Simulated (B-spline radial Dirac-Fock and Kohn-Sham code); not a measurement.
## X-ray scattering factor of Pa¹⁵⁺

System: the Pa¹⁵⁺ ion in the configuration 1s2 2s2 2p6 3s2 3p6 3d10 4s2 4p6 4d10 4f14 5s2 5p6 5d8.

Level of theory: Dirac-Fock densities; a B-spline atomic structure program. f₀ is the Fourier transform of the spherical electron density, S the Waller-Hartree incoherent function, and s = sin θ/λ. The electron scattering factor follows from the Mott-Bethe formula f_e = 0.023934 Å⁻¹·(Z − f₀)/s².

```csv
s (Å⁻¹),f₀,S,f_e (Å)
0,76.000,0.000,–
0.03,75.891,0.092,401.786
0.04,75.807,0.163,227.264
0.05,75.699,0.254,146.482
0.07,75.413,0.494,76.134
0.09,75.035,0.808,47.173
0.12,74.303,1.407,27.752
0.15,73.384,2.140,18.739
0.2,71.481,3.598,11.679
0.26,68.694,5.606,7.897
0.33,64.962,8.103,5.723
0.43,59.229,11.666,4.113
0.56,51.993,16.089,2.977
0.73,44.014,21.521,2.110
0.95,36.343,27.714,1.449
1.23,29.217,33.846,0.977
1.6,22.239,40.036,0.643
2.08,16.721,46.628,0.411
2.71,13.264,53.491,0.253
3.52,10.232,59.361,0.156
4.58,7.062,63.949,0.096
5.95,5.097,67.631,0.058
7.74,4.007,70.527,0.035
```

f₀ starts at the number of electrons, 76, and has fallen to half at s ≈ 0.90 Å⁻¹. The sum of ⟨r²⟩ over the electrons is 16.38 bohr². For an ion f_e diverges as s goes to zero, because of the net charge.

Values without a named source are computed, but for edge energies of neutral atoms, which are taken from tables.
